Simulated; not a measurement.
Reaction (formal exchange of groups at the Si–Cl bond): `N[SiH2][SiH](N)Cl` + CH₄ → `C[SiH](N)[SiH2]N` + HCl

Computed with an electronic-structure code on PBE0-D4/def2-TZVP structures; ΔE is electronic, products minus reactants. CCSD(T)/CBS is the MP2 limit (def2-TZVPP, def2-QZVPP) plus CCSD(T) − MP2 in def2-TZVPP, frozen cores. This one scheme is used for every species. DFT in def2-TZVPP. B3LYP here is the variant with VWN-RPA as its local correlation; programs differ in this. Each species was taken in one conformer, which may not be the lowest.

`N[SiH2][SiH](N)Cl`:

```xyz
12

N    -0.347   -1.871   -0.500
Si    0.711   -1.020    0.568
Si    0.415    1.224   -0.011
N    -1.183    1.691    0.354
Cl    0.868    1.268   -2.059
H    -0.261   -1.691   -1.489
H    -0.545   -2.845   -0.333
H     0.269   -1.306    1.960
H     2.162   -1.369    0.484
H     1.332    2.219    0.594
H    -1.939    1.049    0.172
H    -1.481    2.649    0.259
```

CH₄:

```xyz
5

C     0.000    0.000    0.000
H    -0.987    0.244   -0.392
H     0.724    0.001   -0.814
H    -0.026   -0.987    0.462
H     0.289    0.742    0.744
```

`C[SiH](N)[SiH2]N`:

Cartesian coordinates in Å:
```
C -2.147 -0.058 -0.537
Si -0.546 0.780 -0.052
N 0.456 0.933 -1.457
Si 0.771 -0.501 1.417
N 2.154 -0.969 0.485
H -2.796 -0.176 0.334
H -2.690 0.537 -1.277
H -1.960 -1.046 -0.963
H -0.917 2.082 0.593
H 1.437 1.115 -1.312
H 0.118 1.441 -2.261
H -0.032 -1.633 1.985
H 1.261 0.272 2.593
H 1.994 -1.281 -0.461
H 2.897 -1.498 0.914
```

HCl:

Z-matrix (Å, degrees):
```
Cl
H 1 1.279
```

```tsv
level	ΔE (kcal/mol)	difference from CCSD(T)/CBS
PBE-D4	28.9	-0.3
r2SCAN-D4	30.1	0.9
PBE0-D4	29.2	0.0
B3LYP-D4	30.2	1.0
ωB97X-V	29.3	0.1
ωB97M-V	29.5	0.3
B2PLYP	30.1	0.9
PBE	29.1	-0.1
r2SCAN	30.2	1.0
PBE0	29.3	0.1
B3LYP	30.3	1.1
HF/def2-TZVPP	31.9	2.7
MP2/def2-TZVPP	29.4	0.2
SCS-MP2/def2-TZVPP	29.4	0.2
CCSD/def2-TZVPP	28.2	-1.0
CCSD(T)/def2-TZVPP	28.1	-1.1
HF/def2-QZVPP	31.9	2.7
MP2/def2-QZVPP	30.1	0.9
SCS-MP2/def2-QZVPP	30.0	0.8
HF/CBS(def2)	31.9	2.7
MP2/CBS(def2)	30.5	1.3
CCSD/CBS(def2)	29.3	0.1
CCSD(T)/CBS	29.2	0
```

Largest T1 diagnostic among the species: 0.011.

In def2-TZVPP, CCSD(T) changes the Hartree–Fock value by −3.8 kcal/mol (the triples alone add −0.1 kcal/mol) and MP2 changes it by −2.5 kcal/mol.

CCSD(T)/CBS has its own doubt, a few kJ/mol and more with outer-core shells, so smaller differences from it don't rank the levels.

Wall-clock times of runs on species here (2 to 15 atoms): B97M-V/def2-TZVPP single point (3 runs), 0.7 to 11 s each on 2 to 4 threads; B3LYP-D4/def2-TZVPP single point (4 runs), 0.25 to 6 s each on 2 to 4 threads, plus one NVIDIA H100 GPU for one of the runs; CCSD(T)/def2-TZVPP single point (4 runs), 0.25 s to 3.2 min each on 2 to 4 threads, plus one NVIDIA H100 GPU for one of the runs; MP2/def2-QZVPP single point (2 runs), 6 to 24 s each on 2 to 4 threads, plus one NVIDIA H100 GPU for one of the runs. They ran on AMD EPYC 7R13 or Arm Neoverse V2 (where recorded). Some hosts and some GPUs were shared, so the times are rough. The program was a development build.
